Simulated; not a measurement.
Q: All-electron atom: Md LIII in [Kr] 4d10 4f3. All-electron calculation, scalar-relativistic Kohn-Sham, r2SCAN, spin-polarised, spherical densities, finite nucleus; open shells are filled with parallel spins first (spin-orbit coupling, left out, can overturn this in heavy ions); meta-GGA in the generalised Kohn-Sham scheme; Fermi nuclear charge, rms radius 5.89 fm (estimated from 0.836 A^(1/3) + 0.57 fm). Program: a radial shooting solver on a logarithmic mesh with Libxc functionals. Some entries of the table are withheld. Estimate them.

orbital,occ.,eigenvalue (eV),<r^2> (bohr^2)
1s down,1,-148905.9,0.0001987
1s up,1,-148905.9,0.0001987
2s up,1,-30975.22,0.002929
2s down,1,-30975.09,0.002929
2p up,3,-25283.45,0.002774
2p down,3,-25283.25,0.002773
3s up,1,-9902.643,0.01860
3s down,1,-9894.614,0.01858
3p up,3,-8343.363,0.02069
3p down,3,-8334.495,0.02066
3d up,5,-7194.907,0.01733
3d down,5,-7188.010,0.01730
4s up,1,-4274.616,(1)
4s down,1,-4263.832,(2)
4p up,3,-3728.352,0.08950
4p down,3,-3718.786,0.08971
4d up,5,(3),0.09134
4d down,5,(4),0.09160
4f up,3,(5),0.07704
4f down,0,(6),0.07734

A: 
(1) 4s up <r^2> (bohr^2): 0.07752
(2) 4s down <r^2> (bohr^2): 0.07769
(3) 4d up eigenvalue (eV): -3274.075
(4) 4d down eigenvalue (eV): -3264.186
(5) 4f up eigenvalue (eV): -2868.560
(6) 4f down eigenvalue (eV): -2855.997

Run time: the calculation behind this took 0.25 s (wall time) on one thread (processor not recorded).
